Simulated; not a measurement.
The berkelium ion Bk2+, 95 electrons, occupied as [Rn] 5f7 6d2 (not the ground configuration). All-electron calculation, scalar-relativistic Kohn-Sham, LDA (Slater exchange, Perdew-Wang correlation), spin-unpolarised, spherical densities, point nucleus. Program: a radial shooting solver on a logarithmic mesh with Libxc functionals.

Unscreened Slater integrals over Kohn-Sham orbitals (eV).

| integral | value |
|---|---|
| F0(6d,6d) | 10.000 |
| F2(6d,6d) | 5.3159 |
| F4(6d,6d) | 3.5382 |
| F0(6d,5f) | 12.389 |
| F2(6d,5f) | 3.9484 |
| F4(6d,5f) | 2.0641 |
| G1(6d,5f) | 2.0788 |
| G3(6d,5f) | 1.5992 |
| G5(6d,5f) | 1.2164 |
| F0(6d,6p) | 11.698 |
| F2(6d,6p) | 5.5026 |
| G1(6d,6p) | 5.9424 |
| G3(6d,6p) | 3.7246 |
| F0(6d,6s) | 12.210 |
| G2(6d,6s) | 2.8014 |
| F0(5f,5f) | 21.851 |
| F2(5f,5f) | 10.866 |
| F4(5f,5f) | 7.0989 |
| F6(5f,5f) | 5.2135 |
| F0(5f,6p) | 17.213 |
| F2(5f,6p) | 7.5701 |
| G2(5f,6p) | 4.8635 |
| G4(5f,6p) | 3.6131 |
| F0(5f,6s) | 19.901 |
| G3(5f,6s) | 6.1906 |
| F0(6p,6p) | 15.180 |
| F2(6p,6p) | 8.2973 |
| F0(6p,6s) | 16.623 |
| G1(6p,6s) | 10.219 |
| F0(6s,6s) | 18.798 |

Derived for the open shells (J is the average intra-shell exchange parameter used in DFT+U). 5f: F4/F2 = 0.653, F6/F2 = 0.480, J = (286 F2 + 195 F4 + 250 F6)/6435 = 0.9006 eV. 6d: Racah B = F2/49 - 5 F4/441 = 0.06837 eV, C = 35 F4/441 = 0.2808 eV, C/B = 4.11, F4/F2 = 0.666, J = (F2 + F4)/14 = 0.6324 eV.

Timing: the calculation behind this needed 0.27 s of wall time on one thread (processor not recorded).
